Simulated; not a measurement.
Values are calculated unless marked as measured or tabulated.
Bh4+, configuration [Rn] 5f14 6d3. Level of theory: scalar-relativistic Kohn-Sham, PBE, spin-polarised, spherical densities, finite nucleus; open shells are filled with parallel spins first (spin-orbit coupling, left out, can overturn this in heavy ions); Fermi nuclear charge, rms radius 5.97 fm (estimated from 0.836 A^(1/3) + 0.57 fm) (a radial shooting solver on a logarithmic mesh with Libxc functionals). Some entries of the table are withheld. Estimate them.

| orbital | occ. | eigenvalue (Ry) | r(max) (bohr) |
|---|---|---|---|
| 1s down | 1 | -12487.88 | 0.005940 |
| 1s up | 1 | -12487.88 | 0.005940 |
| 2s up | 1 | -2488.590 | 0.03748 |
| 2s down | 1 | -2488.583 | 0.03748 |
| 2p up | 3 | -1929.558 | 0.03389 |
| 2p down | 3 | -1929.552 | 0.03389 |
| 3s up | 1 | -660.1635 | 0.1077 |
| 3s down | 1 | -660.1615 | 0.1077 |
| 3p up | 3 | -509.8799 | 0.1147 |
| 3p down | 3 | -509.8779 | 0.1147 |
| 3d up | 5 | -409.4211 | 0.09467 |
| 3d down | 5 | -409.4167 | 0.09467 |
| 4s up | 1 | -185.3999 | 0.2386 |
| 4s down | 1 | -185.3946 | 0.2386 |
| 4p up | 3 | -136.6595 | 0.2632 |
| 4p down | 3 | -136.6549 | 0.2632 |
| 4d up | 5 | -98.38039 | 0.2657 |
| 4d down | 5 | -98.37473 | 0.2657 |
| 4f up | 7 | -61.48144 | 0.2251 |
| 4f down | 7 | -61.47612 | 0.2251 |
| 5s up | 1 | -47.76655 | 0.4790 |
| 5s down | 1 | -47.75346 | 0.4790 |
| 5p up | 3 | -31.79397 | 0.5430 |
| 5p down | 3 | -31.78299 | 0.5431 |
| 5d up | 5 | -18.20265 | 0.6001 |
| 5d down | 5 | -18.19202 | 0.6002 |
| 6s up | 1 | -10.26390 | 0.9755 |
| 6s down | 1 | -10.19753 | 0.9731 |
| 6p up | 3 | -6.29476 | 1.187 |
| 6p down | 3 | -6.16524 | 1.179 |
| 5f up | 7 | -5.75264 | 0.6857 |
| 5f down | 7 | -5.72140 | 0.6853 |
| 6d up | 3 | -3.17873 | 1.569 |
| 7s up | 0 | -3.07645 | 2.178 |
| 6d down | 0 | -3.00145 | 1.556 |
| 7s down | 0 | -2.91598 | 2.194 |
| 7p up | 0 | -2.17866 | (1) |

Answer. 
(1) 7p up r(max) (bohr): 2.782

The calculation behind this needed 0.36 s of wall time on one thread (processor not recorded).
